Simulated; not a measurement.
Saddle point of C$_{3}$H$_{13}$InO$_{2}$, singlet (C₃H₁₁InO ([CH3][In]([CH3])([CH3])[OH2]) + H₂O → C₂H₉InO₂ ([CH3][In]([CH3])([OH])[OH2]) + CH₄; bonds formed: In1–O8, C2–H7; bonds broken: In1–C2, H7–O8), PBE0-D4/def2-TZVP structure:

In1  (-0.442, -0.068, -0.191)
C2  (1.708, -0.761, -1.148)
C3  (-1.246, 1.493, -1.410)
C4  (-0.974, -1.913, 0.755)
H5  (0.015, 1.129, 2.103)
O6  (-0.959, 1.077, 2.095)
H7  (1.651, 0.198, -0.036)
O8  (1.423, 0.927, 0.866)
H9  (1.085, -1.037, -2.010)
H10  (2.556, -0.227, -1.590)
H11  (2.078, -1.692, -0.713)
H12  (-0.485, 1.860, -2.101)
H13  (-2.105, 1.145, -1.987)
H14  (-1.571, 2.311, -0.764)
H15  (-1.983, -1.872, 1.168)
H16  (-0.265, -2.115, 1.560)
H17  (-0.921, -2.737, 0.041)
H18  (-1.206, 0.464, 2.792)
H19  (1.641, 1.817, 0.570)
(Å)

Energies are electronic, without zero-point energy. Barriers and step energies count from the start structure reached by relaxing down the imaginary mode; all methods use the PBE0-D4 structures, on which another method's saddle can fall below an end. Program: an electronic-structure code. Basis: def2-TZVPP, with def2-QZVPP for the basis limit. Cores are frozen in the correlated methods. Filled d shells of the heavier atoms are correlated. Core potentials replace the inner electrons of the atoms past krypton. The def2 sets are not built for correlating such inner shells, so the correlated values are less sure here. B3LYP uses VWN-RPA correlation. Extrapolation: Hartree–Fock as exp(−7.88 √X), correlation as X^−2.97.

```
      method  barrier (kcal/mol)  step energy (kcal/mol)
       SPW92                   ?                  -12.24
      PBE-D4                   ?                  -14.61
     BLYP-D4               19.64                  -16.52
   r2SCAN-D4               18.37                  -15.88
      B97M-V               21.50                  -16.22
     PBE0-D4               21.35                  -13.21
    B3LYP-D4               22.44                  -15.25
  r2SCAN0-D4               21.56                  -14.19
    BHLYP-D4               26.36                  -14.33
CAM-B3LYP-D4               23.53                  -14.89
     wB97X-V               23.36                  -14.61
     wB97M-V               22.98                  -13.70
      B2PLYP               23.51                  -15.12
    PBE-QIDH               23.40                  -13.04
  RPA on PBE               23.50                  -13.94
          HF               35.06                  -14.64
         MP2                   ?                  -13.67
        CCSD               26.13                  -13.27
     CCSD(T)               24.01                  -13.41
```

Fill in the withheld barriers. (An estimate is asked for; the value comes from the calculation.)

Computed: SPW92 13.91; MP2 22.63; PBE-D4 17.70 kcal/mol. Each is the energy of the saddle less that of the start structure, by the same method.

For comparison, the barrier by CCSD(T) at an estimated basis limit (MP2 extrapolated from triple and quadruple zeta, plus CCSD(T) − MP2 in triple zeta) is 22.66 kcal/mol.

The T1 diagnostic stays at or below 0.013.

Labels in which every atom is bracketed show which atoms are joined, not bond orders.

For scale, one of the runs: CCSD(T)/def2-TZVPP, 387 basis functions, launched by `dft run in.yaml --threads 4 --pin off --events-out ev --progress --plain --max-ram 66560MiB --backend cuda --devices 0, --max-vram 37GiB`. Hardware: 4 CPU threads of an AMD EPYC 7R13 and a share of one NVIDIA H100, shared host. Wall time 41 s; peak host memory 1.6 GiB.
